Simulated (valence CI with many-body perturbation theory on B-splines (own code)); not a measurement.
# Which ion has this spectrum?

A relativistic CI+MBPT calculation for an atom or ion with 66 electrons gives these levels (cm⁻¹):

```csv
J,Parity,E,g
2,even,0,1.34
0,even,54333,
2,odd,1113225,1.05
0,odd,1129367,
1,odd,1134883,1.11
3,odd,1137387,1.10
1,even,1183634,1.50
2,even,1209341,1.16
4,odd,1330800,1.26
2,odd,1355111,1.24
3,odd,1417329,1.21
1,odd,1439452,1.06
2,odd,1940431,1.49
1,odd,2015025,1.18
```

The energies are calculated, and their last digits are not significant.

Question: Which is it?
A. Md35+
B. Db39+
C. Rf38+
D. Lr37+

Answer: D. Lr37+, ground level (5s^2 5p1/2^2 5p3/2^2) J=2.

The calculation behind this took 8.7 min of wall time on one thread of Intel Xeon at 2.3 GHz. The host was shared with other jobs, which can slow a run.
